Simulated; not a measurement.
The numbers below are computed, except where a source is named.
The berkelium ion Bk4+, configuration [Rn] 5f7 (the NIST ground configuration). Code: a radial shooting solver on a logarithmic mesh with Libxc functionals. Model: Dirac Kohn-Sham, BLYP, spin-unpolarised, spherical densities, finite nucleus; open shells are shared between the two j in proportion to 2j + 1; Fermi nuclear charge, rms radius 5.82 fm (estimated from 0.836 A^(1/3) + 0.57 fm).

Normalised radial functions P(r) = r R(r) (large component), r in bohr:

| r | 6s1/2 |
|---|---|
| 0.0009488 | 0.0799 |
| 0.001286 | 0.0950 |
| 0.001729 | 0.1106 |
| 0.002343 | 0.1263 |
| 0.003175 | 0.1392 |
| 0.004304 | 0.1458 |
| 0.005832 | 0.1404 |
| 0.007904 | 0.1161 |
| 0.01071 | 0.0663 |
| 0.01452 | -0.0114 |
| 0.01952 | -0.1051 |
| 0.02645 | -0.1904 |
| 0.03585 | -0.2120 |
| 0.04859 | -0.1157 |
| 0.06585 | 0.0938 |
| 0.08925 | 0.2836 |
| 0.121 | 0.2308 |
| 0.1639 | -0.1224 |
| 0.2204 | -0.4125 |
| 0.2987 | -0.1800 |
| 0.4048 | 0.4230 |
| 0.5486 | 0.5414 |
| 0.7435 | -0.1709 |
| 1.008 | -0.9377 |
| 1.366 | -1.0092 |
| 1.851 | -0.5715 |
| 2.488 | -0.1873 |
| 3.373 | -0.0308 |
| 4.571 | -0.0021 |
| 6.195 | 0.0000 |

6s1/2: eigenvalue -96.625 eV, 5 radial nodes at r = 0.0140, 0.0582, 0.150, 0.328, 0.702 bohr, <r> = 1.30 bohr, 90 % of the charge inside 1.84 bohr.

The calculation behind this took 0.21 s on one thread of Arm Neoverse V2. The host was shared, so the time is rough.
